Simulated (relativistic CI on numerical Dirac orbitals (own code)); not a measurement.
Level scheme of Sg XXXIV

These numbers are calculated, not measured: Dirac-Coulomb-Breit CI, KLI orbitals optimised for each configuration, model QED, unscaled Slater integrals (own radial code, finite nucleus).

Configurations in the expansion (outside the closed core [Kr] 4d10 4f14): 5s²5p⁶5d⁵, 5s²5p⁶5d⁴5f, 5s²5p⁵5d⁶, 5s²5p⁶5d³5f6s, 5s²5p⁶5d⁴6p, 5s²5p⁶5d³6s6p, 5s²5p⁶5d³6s², 5s²5p⁶5d²5f6s², 5s²5p⁶5d²6s²6p, 5p⁶5d⁷, 5p⁵5d⁸. Double excitations out of closed p, d and f shells are left out; levels of such configurations are missing from the list, as are those of other unlisted configurations, and high levels can miss mixing partners.

The lowest level is 5s²5p⁶5d⁵ ²D5/2, with 26 % of that term; Hund's rules for 5s²5p⁶5d⁵ give ⁶S with J = 5/2, of which the calculation keeps J, while another term leads.

| No. | Configuration | Term | J | E (eV) | % | Next component (%) |
| --- | --- | --- | --- | --- | --- | --- |
| 1 | 5s²5p⁶5d⁵ | ²D | 5/2 | 0.0000 | 26 | 24 ⁴P |
| 2 | 5s²5p⁶5d⁵ | ⁶S | 5/2 | 23.0682 | 33 | 22 ²F |
| 3 | 5s²5p⁶5d⁵ | ⁴G | 7/2 | 26.8634 | 31 | 25 ²F |
| 4 | 5s²5p⁶5d⁵ | ⁴D | 3/2 | 27.3053 | 38 | 27 ⁴P |
| 5 | 5s²5p⁶5d⁵ | ²H | 11/2 | 27.6800 | 45 | 30 ⁴G |
| 6 | 5s²5p⁶5d⁵ | ²G | 9/2 | 29.1700 | 34 | 25 ⁴G |
| 7 | 5s²5p⁶5d⁵ | ²D | 5/2 | 30.2896 | 36 | 24 ⁴D |
| 8 | 5s²5p⁶5d⁵ | ⁴P | 1/2 | 31.4280 | 38 | 33 ²S |
| 9 | 5s²5p⁶5d⁵ | ²F | 7/2 | 31.6265 | 40 | 36 ²G |
| 10 | 5s²5p⁶5d⁵ | ²D | 3/2 | 36.9659 | 64 | 18 ⁴F |
| 11 | 5s²5p⁶5d⁵ | ⁶S | 5/2 | 49.5392 | 37 | 26 ²D |
| 12 | 5s²5p⁶5d⁵ | ⁴D | 7/2 | 52.4887 | 52 | 42 ⁴G |
| 13 | 5s²5p⁶5d⁵ | ⁴G | 11/2 | 52.9757 | 50 | 49 ²I |
| 14 | 5s²5p⁶5d⁵ | ⁴G | 9/2 | 53.4713 | 64 | 35 ²G |
| 15 | 5s²5p⁶5d⁵ | ⁴D | 1/2 | 54.5601 | 79 | 18 ²S |
| 16 | 5s²5p⁶5d⁵ | ²I | 13/2 | 54.9439 | 100 |  |
| 17 | 5s²5p⁶5d⁵ | ⁴P | 3/2 | 55.1442 | 54 | 35 ⁴F |
| 18 | 5s²5p⁶5d⁵ | ²F | 5/2 | 55.5587 | 42 | 33 ⁴D |
| 19 | 5s²5p⁶5d⁵ | ²H | 9/2 | 57.4324 | 52 | 47 ⁴F |
| 20 | 5s²5p⁶5d⁵ | ²G | 7/2 | 58.2335 | 61 | 36 ²F |
| 21 | 5s²5p⁶5d⁵ | ⁴F | 5/2 | 58.4502 | 65 | 26 ²D |
| 22 | 5s²5p⁶5d⁵ | ²D | 3/2 | 58.8165 | 83 | 16 ⁴D |
| 23 | 5s²5p⁶5d⁵ | ⁴P | 1/2 | 60.5746 | 47 | 42 ²P |
| 24 | 5s²5p⁶5d⁵ | ²G | 7/2 | 60.8407 | 48 | 32 ²F |
| 25 | 5s²5p⁶5d⁵ | ²G | 9/2 | 63.5294 | 80 | 10 ²H |
| 26 | 5s²5p⁶5d⁵ | ²P | 3/2 | 67.8787 | 74 | 23 ²D |
| 27 | 5s²5p⁶5d⁵ | ²D | 5/2 | 69.2222 | 81 | 9 ²F |
| 28 | 5s²5p⁶5d⁵ | ⁴P | 5/2 | 79.4662 | 34 | 26 ²F |
| 29 | 5s²5p⁶5d⁵ | ²F | 7/2 | 82.5052 | 28 | 27 ⁴F |
| 30 | 5s²5p⁶5d⁵ | ⁴D | 3/2 | 83.2207 | 32 | 28 ²D |

Energies count from the lowest computed level.

The mean weight of the leading LS term, summed over parents, in these 30 levels is 52 %, and that of the leading jj configuration (from the same eigenvectors) 98 %, so jj coupling describes them better and the LS labels are nominal.

At this charge energies of transitions that change n are usually good to better than 1 %, and those within a shell (Δn = 0) to a few per cent. Terms inside the open d or f shell come out 10 to 20 % too wide with unscaled integrals.

LS names give the leading component of a level, which can be under half, so a name can repeat, a term be missing and a line seem to break the LS rules.

Cost: the calculation behind this took 2.1 s of wall time on one thread of Arm Neoverse N1. The host was shared, so the time is rough.
